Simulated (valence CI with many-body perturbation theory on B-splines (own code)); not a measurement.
## Bh100+ in brief

Computed by relativistic CI+MBPT: five valence electrons over a frozen Dirac-Fock core [He], a basis of 11 s, 11 p, 10 d, 8 f, 5 g, 2 h functions for each j, with the one-electron correlation potential Σ1, the two-electron term Σ2, the three-electron term Σ3, Breit, model QED; selected CI, second order for the rest, scaled by the run's own slope (own B-spline code, finite nucleus).

No measured spectrum was set against this ion. As an estimate, large intervals hold to a few tenths of a per cent, small ones and those within an open d or f shell to about a per cent. Among the levels kept, up to 5600 cm⁻¹ of a level comes from second order outside the variational space, and about a tenth of that is noise between levels of different J, which matters for small intervals.

Levels are named by their leading jj configuration (3d3/2^4 stands for four electrons in 3d with j = 3/2), which in mixed levels can hold well under half, so a name can repeat and another be missing.

Rates and lifetimes use the calculated energies. Strong lines usually hold to 10 to 20 %, long lifetimes can be off by a factor of two.

(1) What is the ground level?

(2) What is the ionisation energy?

(3) Among levels below 33856 eV, which E1 lines absorb most strongly from the ground level?

(4) Name the longest-lived excited levels whose lifetime is computed, and their main decay.

(5) How well does LS coupling describe the low levels?

(6) Where does the other parity begin?

## Answers

(1) (2s^2 2p1/2^2 2p3/2) J=3/2, composition 50 % 2s²2p³ ²P° + 28 % 2s²2p³ ²D° + 23 % 2s²2p³ ⁴S°, g = 1.259.

(2) 36800 eV; NIST lists 36800 ± 500 eV (theoretical).

(3) to (2s^2 2p1/2^2 3d5/2) J=5/2 at 0.05879 nm, f = 0.530; to (2s^2 2p1/2 2p3/2 3d3/2) J=5/2 at 0.04237 nm, f = 0.401; to (2s 2p1/2^2 2p3/2^2) J=3/2 at 0.1314 nm, f = 0.277.

(4) (2s^2 2p1/2 2p3/2^2) J=5/2 at 8642 eV lives 990 fs, mostly by M1 to (2s^2 2p1/2^2 2p3/2) J=3/2.

(5) Among the lowest 20 levels the leading LS term, summed over configurations, holds 64 % on average. For single configurations the figures are 64 % in LS and 100 % in jj coupling. Terms mix most in the J = 3/2 level at 20410 eV, where the leading one holds 36 %.

(6) At (2s 2p1/2^2 2p3/2^2) J=5/2, 9247 eV.

Cost: the run behind this took 92 s (wall time) on one thread of Intel Xeon Platinum 8559C (Emerald Rapids). The host was shared, so the time is rough.
